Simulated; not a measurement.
Consider the cleavage of the Al–B bond: `CC(F)[BH][AlH2]` + `CCCS` → `CCC[S][AlH2]` + `BC(C)F`.

Program: an electronic-structure code. Geometries: PBE0-D4/def2-TZVP. ΔE: electronic, gas phase. CCSD(T)/CBS adds triple-zeta CCSD(T) − MP2 to the extrapolated MP2 energy (def2 sets, frozen cores). DFT in def2-TZVPP. One conformer a species, not always the lowest. Close contacts that the SMILES don't draw, and that count in the energies: Al···F 2.07 Å in `CC(F)[BH][AlH2]`.

```csv
level,ΔE (kJ/mol)
ωB97M-V,-114.8
B2PLYP,-122.3
MP2/def2-QZVPP,-127.9
MP2/CBS(def2),-128.9
```

Problem. What does CCSD(T)/CBS give? (An estimate is asked.)

Solution. Computed: -118.1 kJ/mol. The listed levels differ from it by 3.3, -4.2, -9.8, -10.8 kJ/mol.

Largest T1 diagnostic among the species: 0.012.

In def2-TZVPP, CCSD(T) changes the Hartree–Fock value by +21.0 kJ/mol (the triples alone add +2.2 kJ/mol) and MP2 changes it by +10.2 kJ/mol. From PBE to PBE0 (25 % exact exchange), in def2-TZVPP and without D4, ΔE moves by −6.6 kJ/mol.

CCSD(T)/CBS has its own doubt, a few kJ/mol and more with outer-core shells, so smaller differences from it don't rank the levels.

Wall-clock times of runs on species here (10 to 14 atoms): PBE0-D4/def2-TZVPP single point (4 runs), 2.1 to 4.9 s each; PBE0-D4/def2-TZVP vibrational analysis (2 runs), 99 s to 3.3 min each. They ran on 2 to 4 threads of various AMD EPYC, Arm Neoverse and Intel Xeon processors. The hosts were shared with other jobs. The program was a development build.
